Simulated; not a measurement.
All-electron atom: Mc in [Rn] 5f14 6d10 7s1.5 7p3 7d0.5 (fractional occupations, a model configuration). Calculated with a radial shooting solver on a logarithmic mesh with Libxc functionals: scalar-relativistic Kohn-Sham, LDA (Slater exchange, VWN5 correlation), spin-polarised, spherical densities, finite nucleus; open shells are filled with parallel spins first (spin-orbit coupling, left out, can overturn this in heavy ions); Fermi nuclear charge, rms radius 6.1 fm (estimated from 0.836 A^(1/3) + 0.57 fm). Some entries of the table are withheld. Estimate them.

orbital,occ.,eigenvalue (eV),<r> (bohr),<r^2> (bohr^2)
1s up,1,-206705.9,0.009307,0.0001277
1s down,1,-206705.8,0.009307,0.0001277
2s up,1,-42665.84,0.03913,0.001849
2s down,1,-42665.81,0.03913,0.001849
2p up,3,-31416.66,0.04013,0.001989
2p down,3,-31416.63,0.04013,0.001989
3s up,1,-11518.16,0.1026,0.01211
3s down,1,-11518.14,0.1026,0.01211
3p up,3,-8529.416,0.1132,0.01491
3p down,3,-8529.393,0.1132,0.01491
3d up,5,-6815.031,0.1048,0.01282
3d down,5,-6815.010,0.1048,0.01282
4s up,1,-3341.354,0.2187,0.05404
4s down,1,-3341.325,0.2187,0.05404
4p up,3,-2375.512,0.2480,0.06984
4p down,3,-2375.480,0.2480,0.06984
4d up,5,-1724.572,0.2563,0.07545
4d down,5,-1724.539,0.2563,0.07545
4f up,7,-1133.685,0.2425,0.06768
4f down,7,-1133.653,0.2425,0.06768
5s up,1,-897.3476,0.4290,0.2059
5s down,1,-897.2964,0.4290,0.2059
5p up,3,-572.5212,0.5004,0.2809
5p down,3,-572.4652,0.5004,0.2809
5d up,5,-332.6901,0.5624,0.3579
5d down,5,-332.6205,0.5624,0.3579
6s up,1,-180.0679,0.8611,0.8251
6s down,1,-179.9375,0.8610,0.8249
5f up,7,-115.1815,0.6559,0.4976
5f down,7,-115.0920,0.6558,0.4974
6p up,3,-89.3078,1.076,1.295
6p down,3,-89.1194,1.075,1.290
6d up,5,-25.1044,1.469,2.467
6d down,5,-24.5236,1.453,2.405
7s up,1,-21.9077,2.040,4.661
7s down,0.5,-20.5662,2.015,4.554
7p up,3,-7.0692,(1),10.59
7p down,0,-5.3683,(2),11.40
7d up,0.5,-0.4613,10.15,125.2
7d down,0,-0.2438,14.13,232.2

Answer. 
(1) 7p up <r> (bohr): 3.053
(2) 7p down <r> (bohr): 3.147

Run time: the calculation behind this took 0.51 s (wall time) on one thread (processor not recorded).
